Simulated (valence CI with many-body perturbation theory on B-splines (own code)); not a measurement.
Values are calculated unless marked as measured or tabulated.
# Cm LXXXI: magnetic and hyperfine properties of the levels

Level of theory: configuration interaction combined with many-body perturbation theory (CI+MBPT): six valence electrons over a frozen Dirac-Fock core [Ne], radial functions for each j: 9 s, 9 p, 8 d, 6 f, 3 g, 1 h, with the one-electron correlation potential Σ1 (screened to all orders), the two-electron term Σ2, the three-electron term Σ3, Breit, model QED; selected single and double excitations, second order for the rest, scaled by the run's own slope (own B-spline code, finite nucleus).

The last digits are not significant, and no measured levels were compared; by estimate large intervals hold to a few tenths of a per cent, small ones and those within an open d or f shell to about a per cent. Among the levels kept, up to 1200 cm⁻¹ of a level comes from second order outside the variational space, and about a tenth of that is noise between levels of different J, which matters for small intervals.

A/g_I is the dipole constant over the nuclear g factor μ/I (μ in nuclear magnetons, uniformly magnetised nucleus), B/Q the quadrupole constant per barn. Both hold the static response of the core; the bare values leave it out. Large factors of s and p1/2 electrons are usually good to 5 to 10 %; those of open d and f shells near neutrality can be off by tens of per cent, and small factors of p3/2, d and f electrons come from cancelling terms and can be off by a factor of two or in sign, in half-filled shells by more. B is blank for J = 1/2, where it vanishes, and for nearly pure S terms. Energies count from the lowest level. Levels with J = 0 are left out.

Levels are named by their leading jj configuration (3d3/2^4 stands for four electrons in 3d with j = 3/2), which in mixed levels can hold well under half, so a name can repeat and another be missing. Letters in brackets count levels of one name in rising energy.

```csv
Level,E (eV),g,A/g_I (MHz),A/g_I bare,B/Q (MHz/b),B/Q bare
(3s^2 3p1/2^2 3p3/2^2) J=2,0.0,1.314,526000,523000,37400,37000
(3s^2 3p1/2^2 3p3/2 3d3/2) J=2,330.1,1.036,406000,409000,-6170,-5870
(3s^2 3p1/2^2 3p3/2 3d3/2) J=3,342.6,1.055,404000,407000,1310000,1300000
(3s^2 3p1/2^2 3p3/2 3d3/2) J=1,343.0,1.064,398000,402000,-528000,-525000
(3s^2 3p1/2^2 3p3/2 3d5/2) J=4,601.8,1.232,263000,265000,1310000,1300000
(3s^2 3p1/2^2 3p3/2 3d5/2) J=2,614.4,1.204,145000,150000,-744000,-735000
(3s^2 3p1/2^2 3p3/2 3d5/2) J=3,638.3,1.206,231000,234000,-119000,-114000
(3s^2 3p1/2^2 3p3/2 3d5/2) J=1,655.2,1.061,-207000,-194000,167000,167000
(3s^2 3p1/2^2 3d3/2^2) J=2,674.8,0.760,286000,295000,3980,4170
(3s^2 3p1/2^2 3d3/2 3d5/2) J=3,954.6,1.061,159000,166000,53700,54100
(3s^2 3p1/2^2 3d3/2 3d5/2) J=2,969.8,1.151,123000,129000,-98100,-101000
(3s^2 3p1/2^2 3d3/2 3d5/2) J=4,975.1,1.036,174000,181000,374000,381000
(3s^2 3p1/2^2 3d3/2 3d5/2) J=1,978.1,1.487,-24500,-21300,72300,73700
(3s^2 3p1/2^2 3d5/2^2) J=4,1246.0,1.172,109000,115000,161000,164000
(3s^2 3p1/2^2 3d5/2^2) J=2,1260.0,1.187,108000,114000,-107000,-109000
(3s^2 3p1/2 3p3/2^3) J=1,1272.9,1.480,-1410000,-1380000,-569000,-563000
(3s^2 3p1/2 3p3/2^3) J=2,1285.0,1.137,2480000,2440000,-1180000,-1170000
(3s 3p1/2^2 3p3/2^3) J=2,1555.7,1.437,5290000,5210000,-1030000,-1020000
(3s^2 3p1/2 3p3/2^2 3d3/2) J=1 [a],1574.7,1.163,-2620000,-2560000,-366000,-363000
(3s^2 3p1/2 3p3/2^2 3d3/2) J=2 [a],1588.3,1.028,1180000,1170000,-559000,-554000
(3s^2 3p1/2 3p3/2^2 3d3/2) J=1 [b],1597.6,1.048,1080000,1070000,-261000,-259000
(3s^2 3p1/2 3p3/2^2 3d3/2) J=3 [a],1598.5,1.044,1170000,1160000,63000,64700
(3s^2 3p1/2 3p3/2^2 3d3/2) J=4,1607.2,1.027,1410000,1400000,208000,213000
(3s^2 3p1/2 3p3/2^2 3d3/2) J=2 [b],1628.5,0.779,2170000,2150000,685000,684000
(3s^2 3p1/2 3p3/2^2 3d3/2) J=3 [b],1648.4,1.146,12800,21200,105000,106000
(3s^2 3p1/2 3p3/2^2 3d3/2) J=2 [c],1662.7,1.240,1210000,1200000,-151000,-152000
(3s^2 3p1/2 3p3/2^2 3d3/2) J=1 [c],1672.7,1.293,-133000,-123000,643000,638000
(3s^2 3p1/2 3p3/2^2 3d3/2) J=1 [d],1691.7,1.021,-1970000,-1920000,-495000,-488000
(3s^2 3p1/2 3p3/2^2 3d5/2) J=4 [a],1854.4,1.289,-454000,-440000,304000,305000
(3s^2 3p1/2 3p3/2^2 3d5/2) J=3 [a],1854.9,1.304,-718000,-700000,129000,130000
(3s 3p1/2^2 3p3/2^2 3d3/2) J=2 [a],1864.9,1.376,4280000,4210000,-335000,-336000
(3s 3p1/2^2 3p3/2^2 3d3/2) J=1 [a],1870.2,1.683,3990000,3920000,-224000,-222000
(3s^2 3p1/2 3p3/2^2 3d5/2) J=4 [b],1871.2,1.163,1240000,1220000,64200,65800
(3s^2 3p1/2 3p3/2^2 3d5/2) J=5,1874.7,1.176,1100000,1090000,229000,232000
(3s 3p1/2^2 3p3/2^2 3d3/2) J=3 [a],1878.3,1.274,3450000,3400000,12800,10300
```

Timing: the calculation behind this took 6.9 min on one thread of Intel Xeon at 2.3 GHz. The host was shared with other jobs, which can slow a run.
